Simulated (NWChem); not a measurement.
System: AlNH₅F; SMILES of its parts N.[F][AlH2]

Here is an NWChem input.

```
start job
memory heap 200 mb stack 900 mb global 1100 mb
geometry units angstroms noautoz
  Al    -0.640797     0.298554     0.000357
  H     -1.414971     0.186214     1.395050
  H     -1.413305     0.185190    -1.395178
  F      0.718341     1.305569     0.000894
  N      0.415228    -1.469376     0.001785
  H      1.016055    -1.525417    -0.822653
  H     -0.178820    -2.299976     0.007311
  H      1.022749    -1.519280     0.821720
end
basis spherical
  * library def2-svp
end
dft
  xc xwpbe 1.00 cpbe96 1.0 hfexch 1.00
  cam 0.4 cam_alpha 0.0 cam_beta 1.0
  iterations 150
  vectors input atomic output neutral.movecs
end
task dft energy
charge 1
dft
  odft
  mult 2
  vectors input atomic output cation.movecs
end
task dft energy
```

Structure relaxed at the PBE0/def2-SVP level.

Ions are spin-unrestricted doublets at the neutral geometry; other ion states weren't tried. Functional: LC-ωPBE (HJS hole) with def2-SVP; the question gives the range parameter ω in 1/bohr.

**Question.** Predict the main results of this run. (LC-wPBE (HJS exchange hole, range parameter 0.4 per bohr)/def2-SVP, vertical spin-unrestricted ions.) Quantities: vertical ionisation energy, ΔSCF (eV); −ε(HOMO) (eV).

**Answer.** 
```
Quantity                               Value
-------------------------------------  -----
vertical ionisation energy, ΔSCF (eV)  10.29
−ε(HOMO) (eV)                          10.22
```
